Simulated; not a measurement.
The numbers below are computed, except where a source is named.
Question: All-electron atom: the protactinium ion Pa45+ in [Kr] 4d10. Code: a radial shooting solver on a logarithmic mesh with Libxc functionals. Model: Dirac Kohn-Sham, exchange-only PBE, spin-unpolarised, spherical densities, finite nucleus; Fermi nuclear charge, rms radius 5.6995 fm. Some entries of the table are withheld. Estimate them.

orbital  occ.  eigenvalue (eV)  <r> (bohr)
1s1/2       2        -114666.0     0.01388
2s1/2       2        -22987.29     0.05751
2p1/2       2        -22249.90     0.04661
2p3/2       4        -18625.67     0.05670
3s1/2       2        -7282.595      0.1487
3p1/2       2        -6948.272         (1)
3p3/2       4        -6102.768         (2)
3d3/2       4        -5570.559      0.1357
3d5/2       6        -5397.779      0.1409
4s1/2       2        -3146.072         (3)
4p1/2       2              (4)         (5)
4p3/2       4              (6)         (7)
4d3/2       4        -2499.873      0.3190
4d5/2       6        -2447.475      0.3267
5s1/2       0        -1730.790         (8)
5p1/2       0        -1660.069      0.5441
5p3/2       0        -1554.999      0.5811

Answer: 
(1) 3p1/2 <r> (bohr): 0.1397
(2) 3p3/2 <r> (bohr): 0.1573
(3) 4s1/2 <r> (bohr): 0.3065
(4) 4p1/2 eigenvalue (eV): -2996.269
(5) 4p1/2 <r> (bohr): 0.3024
(6) 4p3/2 eigenvalue (eV): -2735.444
(7) 4p3/2 <r> (bohr): 0.3303
(8) 5s1/2 <r> (bohr): 0.5414

The run behind this took 0.11 s of wall time on one thread (processor not recorded).
